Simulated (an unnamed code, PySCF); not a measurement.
System: SiBr$_{2}$, net charge 0, triplet state. SMILES: Br[Si]Br
Coordinates optimised at B3LYP-D3(BJ)/def2-TZVP (unnamed code):
```
Si
Br 1 2.2354
Br 1 2.2354 2 119.65
```
Charge 0, spin multiplicity 3.

Property: vertical ionisation energy (to the doublet state of charge +1; each state is the SCF solution reached for its spin), in eV. Correlated levels leave the core frozen; radicals and triplets are spin-unrestricted; no spin-orbit term is included. Frozen are the shells of the preceding noble gas and the d and f shells that filled before the atom's block. Non-relativistic. Basis-set limits of correlation are two-point, X^-3; Hartree-Fock from the larger set. The bracket is a focal-point correction in the basis named.

| level | program | vertical ionisation energy (eV) |
|---|---|---|
| HF/def2-SVPD | unnamed code | 7.38 |
| HF/def2-QZVPPD | unnamed code | 7.27 |
| SVWN5/def2-TZVPD | unnamed code | 7.22 |
| PBE0/def2-TZVPD | unnamed code | 7.41 |
| M06-2X/def2-TZVPD | PySCF | 7.43 |
| CAM-B3LYP/def2-TZVPD | unnamed code | 7.39 |
| wB97X-V/def2-TZVPD | unnamed code | 7.36 |

Problem. Predict the RI-MP2/CBS(def2-TZVPPD,def2-QZVPPD)+[CCSD(T)-MP2]/def2-TZVPPD result (unnamed code).

Solution. 7.37 eV, so wB97X-V/def2-TZVPD differs from it by -0.01 eV.
